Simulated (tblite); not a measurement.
Compound: C5H6ClGaN2.
SMILES with atom numbers: `[CH:1]#[C:2][Ga@-:3]([NH3+:4])([Cl:5])[C:6](=[CH2:7])[C:8]#[N:9]` (hydrogens: H10 on C1; H11, H12, H13 on N4; H14, H15 on C7)
Bond orders are those of one Lewis drawing.

Computed with GFN2-xTB (tblite), gas phase: L-BFGS steps from a force-field or distance-geometry start until the largest atomic force falls under 0.01 eV/Å.

Step 13: E = -687.3913 eV
```
atom  x, y, z in Å  |  force x, y, z in eV/Å
C1      2.9778    1.4174   -0.1464   -0.008  -0.034   0.008
C2      2.0067    0.7155   -0.3030   -0.055  -0.003  -0.051
Ga3     0.2983   -0.0991   -0.8732    0.009   0.098   0.092
N4      0.5565   -2.0483    0.1837    0.005  -0.081   0.046
Cl5     0.0339   -0.6796   -2.8555    0.063  -0.031   0.030
C6     -1.3505    0.6345    0.0954    0.012   0.022  -0.021
C7     -1.5019    0.9347    1.3884    0.004   0.001  -0.032
C8     -2.3726    0.9495   -0.8217   -0.060   0.072  -0.078
N9     -3.1616    1.1921   -1.6229    0.038  -0.049   0.049
H10     3.8509    1.9844    0.0358   -0.043  -0.037   0.007
H11    -0.1193   -2.7179   -0.1814    0.005  -0.022  -0.048
H12     0.4269   -1.9981    1.1919   -0.001   0.064   0.041
H13     1.4923   -2.4158    0.0131   -0.008   0.021  -0.061
H14    -0.7416    0.7189    2.1252    0.051   0.021  -0.056
H15    -2.4002    1.4198    1.7488   -0.013  -0.042   0.075
```

Step 14: E = -687.3933 eV
```
atom  x, y, z in Å  |  force x, y, z in eV/Å
C1      2.9780    1.4157   -0.1458   -0.002  -0.025   0.007
C2      2.0057    0.7163   -0.3057   -0.049  -0.008  -0.039
Ga3     0.2980   -0.1023   -0.8719   -0.006   0.135   0.127
N4      0.5570   -2.0516    0.1835   -0.023  -0.040   0.048
Cl5     0.0392   -0.6811   -2.8516    0.053  -0.046  -0.014
C6     -1.3520    0.6396    0.0934   -0.010   0.031   0.008
C7     -1.5010    0.9355    1.3885   -0.009  -0.002  -0.051
C8     -2.3772    0.9538   -0.8225    0.029   0.031  -0.016
N9     -3.1640    1.1904   -1.6269   -0.007  -0.029   0.016
H10     3.8508    1.9836    0.0370   -0.051  -0.044   0.005
H11    -0.1220   -2.7188   -0.1819    0.048  -0.019  -0.031
H12     0.4270   -1.9962    1.1919    0.009   0.044   0.018
H13     1.4947   -2.4134    0.0112   -0.034   0.001  -0.054
H14    -0.7381    0.7210    2.1238    0.044   0.017  -0.076
H15    -2.4004    1.4155    1.7553    0.009  -0.045   0.051
```

Step 15: E = -687.3959 eV
```
atom  x, y, z in Å  |  force x, y, z in eV/Å
C1      2.9780    1.4130   -0.1448   -0.002  -0.014   0.005
C2      2.0043    0.7170   -0.3093   -0.032  -0.006  -0.017
Ga3     0.2973   -0.1018   -0.8694   -0.035   0.131   0.123
N4      0.5571   -2.0565    0.1843   -0.047   0.029   0.031
Cl5     0.0474   -0.6846   -2.8479    0.045  -0.051  -0.031
C6     -1.3547    0.6468    0.0910   -0.034   0.048   0.036
C7     -1.5004    0.9369    1.3883   -0.020  -0.001  -0.048
C8     -2.3828    0.9598   -0.8236    0.111  -0.020   0.041
N9     -3.1673    1.1878   -1.6321   -0.052  -0.005  -0.017
H10     3.8499    1.9818    0.0387   -0.046  -0.046   0.005
H11    -0.1240   -2.7211   -0.1831    0.084  -0.016  -0.002
H12     0.4274   -1.9934    1.1927    0.018   0.009  -0.012
H13     1.4969   -2.4110    0.0078   -0.059  -0.019  -0.036
H14    -0.7329    0.7240    2.1202    0.036   0.011  -0.094
H15    -2.4007    1.4094    1.7655    0.033  -0.049   0.016
```

**Question.** Estimate the geometry and energy of step 16. (The exact step hangs on the optimiser's Hessian estimate; all steps are aligned on step 15, rigid shifts and turns removed.)

**Answer.** E = -687.3986 eV, largest force 0.161 eV/Å
```
atom  x, y, z in Å  |  force x, y, z in eV/Å
C1      2.9781    1.4099   -0.1436   -0.006  -0.005   0.002
C2      2.0030    0.7172   -0.3128   -0.016  -0.001   0.009
Ga3     0.2954   -0.0962   -0.8663   -0.067   0.080   0.071
N4      0.5567   -2.0613    0.1858   -0.054   0.101  -0.005
Cl5     0.0578   -0.6907   -2.8457    0.039  -0.040  -0.004
C6     -1.3589    0.6559    0.0888   -0.042   0.059   0.045
C7     -1.5005    0.9386    1.3881   -0.019   0.001  -0.021
C8     -2.3886    0.9664   -0.8250    0.139  -0.058   0.057
N9     -3.1712    1.1844   -1.6379   -0.071   0.013  -0.026
H10     3.8487    1.9793    0.0408   -0.025  -0.039   0.007
H11    -0.1241   -2.7248   -0.1842    0.096  -0.013   0.028
H12     0.4284   -1.9908    1.1940    0.023  -0.030  -0.033
H13     1.4978   -2.4095    0.0034   -0.074  -0.025  -0.013
H14    -0.7262    0.7277    2.1139    0.033   0.002  -0.097
H15    -2.4007    1.4020    1.7787    0.044  -0.046  -0.021
```

The energy changes by -0.0027 eV. The first-order estimate −F·Δx gives -0.0037 eV and the mean of the old and new forces, exact on a quadratic surface, -0.0027 eV. The step makes an angle of 67° with the force vector and moves no atom by more than 0.015 Å.

What follows is the cost of the whole relaxation. Hardware: one thread, Arm Neoverse N1 (aarch64), shared host with 64 logical CPUs at a one-minute load of 54. Cost: 2.8 s.
